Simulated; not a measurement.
Fe17+, 9 electrons, occupied as [He] 2s2 2p4.5 3p0.5 (fractional occupations, a model configuration). Method: Dirac Kohn-Sham, Wu-Cohen GGA, spin-unpolarised, spherical densities, point nucleus; open shells are shared between the two j in proportion to 2j + 1; computed with a radial shooting solver on a logarithmic mesh with Libxc functionals.

Normalised radial functions P(r) = r R(r) (large component), r in bohr:

```
   r/bohr * 2s1/2 (the largest magnitude, 2.08, reaches the edge; | marks zero)
 0.002422                             |  *
 0.002688                             |  *
 0.003006                             |  *
 0.003362                             |  *
 0.003761                             |   *
 0.004207                             |   *
 0.004668                             |    *
 0.005221                             |    *
 0.005839                             |     *
 0.006531                             |     *
 0.007306                             |      *
 0.008106                             |      *
 0.009067                             |       *
  0.01014                             |       *
  0.01134                             |        *
  0.01259                             |         *
  0.01408                             |         *
  0.01575                             |          *
  0.01761                             |           *
   0.0197                             |           *
  0.02186                             |            *
  0.02445                             |            *
  0.02735                             |            *
  0.03059                             |            *
  0.03421                             |            *
  0.03796                             |            *
  0.04246                             |           *
   0.0475                             |          *
  0.05312                             |        *
  0.05942                             |      *
  0.06593                             |    *
  0.07375                             | *
  0.08249                           * |
  0.09226                        *    |
   0.1032                    *        |
   0.1145                *            |
   0.1281            *                |
   0.1433         *                   |
   0.1602      *                      |
   0.1792    *                        |
   0.1989  *                          |
   0.2224  *                          |
   0.2488   *                         |
   0.2783     *                       |
   0.3113       *                     |
   0.3454          *                  |
   0.3863              *              |
   0.4321                 *           |
   0.4833                    *        |
   0.5363                       *     |
   0.5998                         *   |
   0.6709                           * |
   0.7504                            *|
   0.8394                            *|
   0.9314                             *
    1.042                             *
    1.165                             *
    1.303                             *
    1.458                             *
    1.617                             *
    1.809                             *
    2.024                             *
```

2s1/2: eigenvalue -1448.3 eV, 1 radial node at r = 0.0784 bohr, <r> = 0.257 bohr, 90 % of the charge inside 0.396 bohr.

The calculation behind this took 0.08 s on one thread (processor not recorded).
